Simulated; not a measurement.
Consider the ligand exchange at the Si–N bond: `CN([SiH2]O)[SiH2]F` + `BNC` → `BN(C)[SiH2]F` + `CN[SiH2]O`.

Program: an electronic-structure code. Geometries: PBE0-D4/def2-TZVP. ΔE: electronic, gas phase. CCSD(T)/CBS is the MP2 limit (def2-TZVPP, def2-QZVPP) plus CCSD(T) − MP2 in def2-TZVPP, frozen cores. DFT in def2-TZVPP. B3LYP here is the variant with VWN-RPA as its local correlation; programs differ in this. One conformer a species, not always the lowest.

| level | ΔE (kJ/mol) | difference from CCSD(T)/CBS |
| --- | --- | --- |
| PBE-D4 | 28.7 | 2.5 |
| r2SCAN-D4 | 27.9 | 1.7 |
| PBE0-D4 | 27.8 | 1.6 |
| B3LYP-D4 | 27.7 | 1.5 |
| ωB97X-V | 26.2 | 0.0 |
| ωB97M-V | 26.9 | 0.7 |
| B2PLYP | 25.5 | -0.7 |
| r2SCAN | 27.2 | 1.0 |
| PBE0 | 26.0 | -0.2 |
| B3LYP | 24.8 | -1.4 |
| MP2/def2-TZVPP | 26.4 | 0.2 |
| SCS-MP2/def2-TZVPP | 25.7 | -0.5 |
| CCSD/def2-TZVPP | 25.8 | -0.4 |
| MP2/def2-QZVPP | 26.1 | -0.1 |
| HF/CBS(def2) | 21.4 | -4.8 |
| MP2/CBS(def2) | 25.9 | -0.3 |
| CCSD(T)/CBS | 26.2 | 0 |

Largest T1 diagnostic among the species: 0.012.

In def2-TZVPP, CCSD(T) changes the Hartree–Fock value by +5.3 kJ/mol (the triples alone add +0.9 kJ/mol) and MP2 changes it by +5.0 kJ/mol.

CCSD(T)/CBS has its own doubt, a few kJ/mol and more with outer-core shells, so smaller differences from it don't rank the levels.

Wall-clock times of runs on species here: PBE0-D4/def2-TZVP vibrational analysis (3 runs), 28 s to 2.9 min each. They ran on 2 to 4 threads of Arm Neoverse V2 (where recorded), plus one NVIDIA H100 GPU for one of the runs. Some shared hosts and GPUs; development build.
